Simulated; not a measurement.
Spin states of [SnCl]+ ([Cl][Sn+]). Each multiplicity (1, 3) was relaxed separately, from its own PBE0/def2-TZVP with def2 ECPs geometry; that of the singlet:

```xyz
2

Sn    -0.6585    -0.6567    -0.6417
Cl     0.6585     0.6567     0.6417
```

Charge 1. Energies are electronic, without zero-point terms. Only these multiplicities were tried. The multiplicity alone is fixed; the spatial state is the one that the search reached.

**Question.** Which multiplicity is lowest with frozen-core CCSD(T)/def2-TZVP with def2 ECPs (unrestricted), and by how much?

**Answer.** Singlet < triplet. The singlet lies lowest; the triplet follows 88.5 kcal/mol above it.

```csv
state,ΔE (kcal/mol),<S²> of the reference,point group,bonding,Hessian
singlet,0.0,0.00,C∞v,same bonds,minimum
triplet,88.5,2.05,C∞v,same bonds,minimum
```

- singlet: Bonds (Å): Sn1–Cl2 2.261.
- triplet: Bond lengths (Å): Sn1–Cl2 2.365.

Frozen orbitals beyond the core potentials: 9. Spin–orbit coupling is left out, which matters for heavy atoms.
